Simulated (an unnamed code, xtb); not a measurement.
One start, two levels: Pb2Br2, start arrangement: twisted.

```xyz
4

Pb     0.1754    -1.5239    -0.7483
Pb     1.0778     0.3888     1.2651
Br    -0.2360    -0.2769    -3.0603
Br    -1.0171     1.4120     2.5435
```
Charge 0, spin multiplicity 1.

With GFN2-xTB (xtb 6.7.1) the first stationary point (very flat minimum (lowest mode 6 cm⁻¹; its symmetry is not resolved)) lies 58.4 kJ/mol below the start; the network of the start is kept, and the end is a trans-bent chain Br–Pb–Pb–Br; point group C2 (nearly planar, close to C2h).

### Question
What does PBE0-D3(BJ)/def2-TZVP with def2 ECPs, restricted in the unnamed code give from the same start?

### Answer
A different structure: the first stationary point (minimum) lies 133.4 kJ/mol below the start; the atoms rearrange to a network that is three-dimensional, 5 bonds (2 Br with 2 neighbours, 2 Pb with 3 neighbours); point group C2v.
Distances (Å): Pb1–Pb2 2.980, Pb1–Br3 2.845, Pb1–Br4 2.845, Pb2–Br3 2.845, Pb2–Br4 2.845; angles (°): Pb2–Pb1–Br3 58.4, Pb2–Pb1–Br4 58.4, Br3–Pb1–Br4 82.3, Pb1–Pb2–Br3 58.4, Pb1–Pb2–Br4 58.4, Br3–Pb2–Br4 82.3, Pb1–Br3–Pb2 63.2, Pb1–Br4–Pb2 63.2. Spin–orbit coupling is left out, which matters for heavy atoms. Bonds are judged by distance (1.2 times the sum of covalent radii, 1.32 for bridging hydrogen, 1.5 where pieces are held stiffly; atoms across a flat four-ring of two O, N, S or halogen bridges, and doubly bridged s-block atoms, are not joined).
